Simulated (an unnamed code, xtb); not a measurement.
## C4H8O3Si: which of two isomers lies lower

Structure X: `O=C(O)[C@H]1C[Si@H](O)C1`, a singlet. Structure Y: `CC(=O)O[Si@@H]1CCO1`, a singlet. Both are isolated molecules in the gas phase, relaxed with PBE0-D3(BJ)/def2-SVP; the shapes shown needn't be the lowest conformers.

X (Å):

```xyz
16

C    -0.4211    0.1110   -2.2793
C     0.5719   -0.9841   -2.0094
C     1.5106   -0.5552   -0.8368
C    -0.1605   -2.1955   -1.3484
O    -1.1401    0.5860   -1.4353
O    -0.4387    0.5166   -3.5520
O     1.0319   -2.5348    1.4591
Si    0.3574   -1.4984    0.3398
H    -1.1094    1.2161   -3.6069
H     1.0983   -1.2295   -2.9431
H     2.4806   -1.0706   -0.9302
H     1.7015    0.5224   -0.7382
H    -0.6353   -0.7333    1.1278
H     1.7165   -3.1342    1.1501
H    -1.2128   -2.3383   -1.6305
H     0.3860   -3.1266   -1.5715
```

Y (Å):

```xyz
16

C     0.0870    2.7624    1.1927
C     0.5639    2.0671   -0.0407
C     0.7527   -0.8223   -2.1324
C     1.7136   -1.8970   -1.5740
O     0.2494    2.3518   -1.1766
O     1.4004    1.0559    0.1873
O     2.7170   -1.0895   -0.9269
Si    1.9368    0.3525   -1.2947
H    -0.6069    3.5670    0.9267
H    -0.4034    2.0365    1.8577
H     0.9503    3.1679    1.7408
H     2.7951    1.3515   -1.9716
H     0.7039   -0.7711   -3.2290
H    -0.2692   -0.8503   -1.7301
H     2.1792   -2.5183   -2.3568
H     1.2366   -2.5682   -0.8403
```

Q: Which of the two would you expect CCSD(T)/def2-SVP + ΔMP2/def2-TZVPP electronic energies to favour?

A: Structure Y; the calculation gives E(Y) − E(X) = −14.7 kcal/mol.

How the difference moves with the method:

```csv
level,geometry,E(Y) − E(X) (kcal/mol),departure from the last row (kcal/mol),"job, with rough time for the two"
PBE0-D3(BJ)/def2-SVP,PBE0-D3(BJ)/def2-SVP,−12.3,+2.3,"optimisation, 32 s"
HF/def2-SVP,PBE0-D3(BJ)/def2-SVP,−18.0,−3.4,part of the CCSD(T) run
MP2/def2-SVP,PBE0-D3(BJ)/def2-SVP,−11.6,+3.0,part of the CCSD(T) run
CCSD(T)/def2-SVP,PBE0-D3(BJ)/def2-SVP,−13.4,+1.3,single point
CCSD(T)/def2-SVP + ΔMP2/def2-TZVPP,PBE0-D3(BJ)/def2-SVP,−14.7,,"single point, 37 s"
```

As drawn, Y has 1 C–O, 1 O–Si, 2 C–H in place of 1 C–C, 1 C–Si, 2 O–H.

The levels shown agree on the order. The largest departure from CCSD(T)/def2-SVP + ΔMP2/def2-TZVPP is that of HF/def2-SVP, 3.4 kcal/mol. Levels run at GFN2-xTB geometries aren't shown. The last row adds to CCSD(T) the change of the MP2 difference between the two basis sets, here −1.3 kcal/mol.

With thermal terms from frequencies at re-optimised GFN2-xTB minima (ideal gas, soft modes damped towards free rotors, one conformer each, 298.15 K, 1 atm): on the last row, ΔE + ΔZPE = −14.3, ΔH = −14.1, ΔG = −15.2 kcal/mol.

The correlated steps freeze 12 core orbitals. Programs: unnamed code, xtb 6.7.1; the last row on 4 threads of AMD EPYC 9R45 96-Core Processor (Zen 5) on a shared host.

Wall-clock times with 16 atoms in the input: unnamed code (10 runs), 0.12 to 20 s each. They ran on 4 threads of AMD EPYC 9R45 (Zen 5). Each time covers all that its run computed. The machines were shared with other jobs. The unnamed code was a development build.
